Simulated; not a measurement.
## Nudged elastic band run: F2GeH4

Input:

```yaml
crystal:
  periodic: [false, false, false]
  atoms:
    - { symbol: Ge, position_ang: [0.315463, -0.187838, 0.063774] }
    - { symbol: H, position_ang: [0.681759, -0.438773, 1.539957] }
    - { symbol: H, position_ang: [1.532633, 0.265016, -0.778637] }
    - { symbol: F, position_ang: [-0.750238, 1.262867, 0.039655] }
    - { symbol: H, position_ang: [-0.478046, -1.324253, -0.611255] }
    - { symbol: F, position_ang: [-2.29028, -0.101955, 1.46631] }
    - { symbol: H, position_ang: [-1.958893, 0.640236, 0.970096] }
basis:
  gaussian: { orbitals: def2-SVP }
hamiltonian:
  xc: pbe
  dispersion: d4
neb:
  order_check: false
  images: 7
  f_tol: 0.05
  max_iterations: 60
  initial_path: linear
  final_atoms:
    - { symbol: Ge, position_ang: [-0.40350003, -0.1259259, -0.7143116] }
    - { symbol: H, position_ang: [-0.03485118, 0.27497219, 3.33823681] }
    - { symbol: H, position_ang: [1.03078968, -0.02688067, -0.1529892] }
    - { symbol: F, position_ang: [-0.82472267, 1.42510078, -1.40085733] }
    - { symbol: H, position_ang: [-0.74289883, -1.21719187, -1.75250254] }
    - { symbol: F, position_ang: [-1.49251542, -0.3363987, 0.64410822] }
    - { symbol: H, position_ang: [-0.47990355, 0.12162418, 2.72821565] }
```

Command:

```bash
$ dft run input.yaml --threads 1 --pin off --max-ram 2048MiB --backend cpu --events-out ev --progress --plain --runs-dir out
```

Output, in part (warnings, iteration lines, the closing report on the highest movable image, with atoms numbered from 0):

```
NEB end point (image 0): max|allowed force component| = 1.294e-2 eV/Å (the criterion of neb.relax_end_points is 1.000e-2)
NEB end point (image 8): max|allowed force component| = 3.217e-2 eV/Å (the criterion of neb.relax_end_points is 1.000e-2)
NEB iter   1: max|band force component| = 7.088e0 eV/Å  barrier→ = 4.0630 eV  barrier← = 4.2998 eV  Δτ_max = 0.2000 Å  (226 SCF iters)
NEB iter   2: max|band force component| = 5.351e0 eV/Å  barrier→ = 2.6801 eV  barrier← = 2.9169 eV  Δτ_max = 0.2000 Å  (227 SCF iters)
NEB iter   3: max|band force component| = 1.524e1 eV/Å  barrier→ = 2.0262 eV  barrier← = 2.2630 eV  Δτ_max = 0.1016 Å  (219 SCF iters)
NEB iter   4: max|band force component| = 5.458e0 eV/Å  barrier→ = 1.8194 eV  barrier← = 2.0561 eV  Δτ_max = 0.2000 Å  (188 SCF iters)
NEB iter   5: max|band force component| = 2.358e0 eV/Å  barrier→ = 1.7508 eV  barrier← = 1.9876 eV  Δτ_max = 0.1993 Å  (200 SCF iters)
NEB iter   6: max|band force component| = 8.015e-1 eV/Å  barrier→ = 1.5088 eV  barrier← = 1.7456 eV  Δτ_max = 0.1186 Å  (195 SCF iters)
NEB iter   7: max|band force component| = 3.305e-1 eV/Å  barrier→ = 1.5150 eV  barrier← = 1.7518 eV  CI = image 4  Δτ_max = 0.1245 Å  (186 SCF iters)
NEB iter   8: max|band force component| = 2.405e-1 eV/Å  barrier→ = 1.5204 eV  barrier← = 1.7572 eV  CI = image 4  Δτ_max = 0.0808 Å  (184 SCF iters)
NEB iter   9: max|band force component| = 1.223e-1 eV/Å  barrier→ = 1.5152 eV  barrier← = 1.7519 eV  CI = image 4  Δτ_max = 0.1013 Å  (181 SCF iters)
NEB iter  10: max|band force component| = 3.027e-1 eV/Å  barrier→ = 1.5056 eV  barrier← = 1.7424 eV  CI = image 4  Δτ_max = 0.0515 Å  (183 SCF iters)
NEB iter  11: max|band force component| = 2.430e-1 eV/Å  barrier→ = 1.4972 eV  barrier← = 1.7340 eV  CI = image 4  Δτ_max = 0.0516 Å  (172 SCF iters)
NEB iter  12: max|band force component| = 1.663e-1 eV/Å  barrier→ = 1.4873 eV  barrier← = 1.7240 eV  CI = image 4  Δτ_max = 0.0512 Å  (178 SCF iters)
NEB iter  13: max|band force component| = 1.339e-1 eV/Å  barrier→ = 1.4769 eV  barrier← = 1.7137 eV  CI = image 4  Δτ_max = 0.0512 Å  (178 SCF iters)
NEB iter  14: max|band force component| = 1.410e-1 eV/Å  barrier→ = 1.4663 eV  barrier← = 1.7031 eV  CI = image 4  Δτ_max = 0.0512 Å  (179 SCF iters)
NEB iter  15: max|band force component| = 1.325e-1 eV/Å  barrier→ = 1.4560 eV  barrier← = 1.6928 eV  CI = image 4  Δτ_max = 0.0517 Å  (179 SCF iters)
NEB iter  16: max|band force component| = 1.370e-1 eV/Å  barrier→ = 1.4458 eV  barrier← = 1.6825 eV  CI = image 4  Δτ_max = 0.1023 Å  (181 SCF iters)
NEB iter  17: max|band force component| = 1.176e-1 eV/Å  barrier→ = 1.4315 eV  barrier← = 1.6682 eV  CI = image 4  Δτ_max = 0.1978 Å  (180 SCF iters)
NEB iter  18: max|band force component| = 1.154e-1 eV/Å  barrier→ = 1.4217 eV  barrier← = 1.6585 eV  CI = image 4  Δτ_max = 0.0885 Å  (185 SCF iters)
NEB iter  19: max|band force component| = 1.040e-1 eV/Å  barrier→ = 1.4181 eV  barrier← = 1.6548 eV  CI = image 4  Δτ_max = 0.0450 Å  (181 SCF iters)
NEB iter  20: max|band force component| = 8.976e-2 eV/Å  barrier→ = 1.4120 eV  barrier← = 1.6487 eV  CI = image 4  Δτ_max = 0.0448 Å  (181 SCF iters)
NEB iter  21: max|band force component| = 5.455e-2 eV/Å  barrier→ = 1.4101 eV  barrier← = 1.6468 eV  CI = image 4  Δτ_max = 0.0452 Å  (179 SCF iters)
NEB iter  22: max|band force component| = 4.264e-2 eV/Å  barrier→ = 1.4086 eV  barrier← = 1.6453 eV  CI = image 4  Δτ_max = 0.0201 Å  (182 SCF iters)
NEB iter  23: max|band force component| = 4.264e-2 eV/Å  barrier→ = 1.4078 eV  barrier← = 1.6446 eV  CI = image 4  Δτ_max = 0.0193 Å  (29 SCF iters)
NEB iter  24: max|band force component| = 5.458e-2 eV/Å  barrier→ = 1.4073 eV  barrier← = 1.6440 eV  CI = image 4  Δτ_max = 0.0452 Å  (29 SCF iters)
NEB iter  25: max|band force component| = 3.598e-2 eV/Å  barrier→ = 1.4068 eV  barrier← = 1.6436 eV  CI = image 4  Δτ_max = 0.0000 Å  (350 SCF iters)
Total energy: -61991.02291088 eV, -2278.1280729503 hartree
Atom 0 at    -0.330230     0.002562    -0.125034 Å, force     0.001619     0.007085    -0.001877 eV/Å
Atom 1 at     0.396421    -0.650227     1.401097 Å, force    -0.003467    -0.002055     0.000397 eV/Å
Atom 2 at     0.993067     0.711079    -0.492469 Å, force    -0.003491     0.000210     0.006047 eV/Å
Atom 3 at    -1.509130     1.060621    -0.906359 Å, force    -0.000374    -0.007375     0.000582 eV/Å
Atom 4 at    -0.724969    -1.397237    -0.637191 Å, force     0.000132    -0.004350    -0.006141 eV/Å
Atom 5 at    -1.336627     0.516335     1.619376 Å, force     0.003050     0.008953     0.003818 eV/Å
Atom 6 at    -0.436135    -0.127833     1.830480 Å, force     0.002530    -0.002468    -0.002826 eV/Å
Dipole moment:     0.394856    -0.318527     0.059737 e Å
```

It converged. The band force fell under the threshold earlier too, but the program's further tests of the path sent the band on. Neighbouring images differ by up to 1.5 eV, so the band resolves the path poorly. Another band between the same ends (7 images) ends at a top of the same energy, where a vibrational analysis finds 1 clearly imaginary mode. The orbitals stay closed-shell, which can raise the energy where a bond breaks towards radicals; this wasn't checked here.

Final band (atoms are numbered from 1 in the order of the input):

```
image  path coordinate (Å)  energy (kJ/mol)  Ge1–H2 (Å)  F6–H7 (Å)  Ge1–F6 (Å)
    0                 0.00              0.0        1.54       0.95        2.96
    1                 0.86             16.6        1.54       0.94        3.10
    2                 1.72             38.1        1.56       0.94        3.10
    3                 2.58             68.8        1.59       0.95        2.73
    4                 3.44            135.7        1.81       1.13        2.08
    5                 4.52             -6.7        2.58       1.97        1.77
    6                 5.61            -21.9        3.60       2.44        1.75
    7                 6.69            -22.4        3.99       2.38        1.75
    8                 7.78            -22.8        4.09       2.36        1.75
```

The run took 4.9 min on 1 thread of Arm Neoverse V2, with other jobs on the host, peak memory 0.13 GiB.
